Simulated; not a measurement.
Harmonic frequencies (cm⁻¹) at PBE0-D4/def2-TZVP from the program: 86, 103, 138, 151, 182, 230, 314, 431, 474, 516, 567, 728, 778, 843, 883, 911, 931, 938, 2147, 2208, 2218, 2230, 2237, 3914.

Each molecule was computed in one conformer, which needn't be the lowest.

Question: Which molecule is it?
A. `FC/C=C/[SiH3]`
B. `O[SiH]([SiH3])[TeH]`
C. `C1NCN1`
D. `CB(Cl)CBr`

Answer: B.

Wall times of runs on species here: PBE0-D4/def2-TZVP vibrational analysis (4 runs), 83 s to 3.4 min each. They ran on 2 to 4 threads of Arm Neoverse V1 or Arm Neoverse V2 (where recorded). Some shared hosts; development build.
